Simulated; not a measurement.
Compare A (`B[SiH](C)Cl`) with its isomer B (`C[SiH2]BCl`).

Computed with an electronic-structure code on PBE0-D4/def2-TZVP structures; ΔE is electronic, products minus reactants. CBS: MP2 limit from def2 TZ/QZ plus the TZ coupled-cluster correction, frozen cores. Functionals use def2-TZVPP. B3LYP here is the variant with VWN-RPA as its local correlation; programs differ in this. Each species was taken in one conformer, which may not be the lowest.

(1) Which is lower in electronic energy at CCSD(T)/CBS, and by how much? (Estimate.)

(2) Give E(B) − E(A) in kJ/mol with CCSD(T)/def2-TZVPP, B3LYP-D4, LDA (SPW92), PBE-D4, B2PLYP, HF/def2-TZVPP, CCSD(T)/def2-SVP. (Best estimate.)

(3) Does the order hold for the free energy at 298.15 K (harmonic terms from PBE0-D4)? (Estimate.)

Largest T1 diagnostic: 0.012.

Results:

(1) The program gave: B, by 1.4 kJ/mol. So small a gap doesn't settle the order.

(2) The program gave: CCSD(T)/def2-TZVPP -5.3, B3LYP-D4 -2.4, LDA (SPW92) -15.7, PBE-D4 -9.5, B2PLYP -2.9, HF/def2-TZVPP 8.5, CCSD(T)/def2-SVP -24.0. The order is the other way round with HF/def2-TZVPP.

(3) The calculation gave: Yes: G(B) − G(A) = -3.3 kJ/mol, for one conformer each. Modes under 60 cm⁻¹, often nearly free rotors, make the harmonic entropy too high.

Leaving LDA and LC-ωPBE aside and taking each functional with its dispersion term where it has one, the values, not all of them listed here, spread over 12.2 kJ/mol, from PBE-D4 to BHLYP-D4. LDA lies −5.6 kJ/mol from PBE without D4. From PBE to PBE0 (25 % exact exchange), in def2-TZVPP and without D4, E(B) − E(A) moves by +4.6 kJ/mol.

Wall-clock times of runs on species here (10 atoms): PBE-D4/def2-TZVPP single point (2 runs), 2 to 3.5 s each; PBE0-D4/def2-TZVPP single point (2 runs), 2.4 to 4.1 s each; B3LYP-D4/def2-TZVPP single point (2 runs), 3.8 to 7 s each; PBE0-D4/def2-TZVP vibrational analysis (2 runs), 98 s to 2.7 min each. They ran on 2 threads of Arm Neoverse V2 or Intel Xeon Platinum 8581C. The hosts were shared, and the program was a development build.
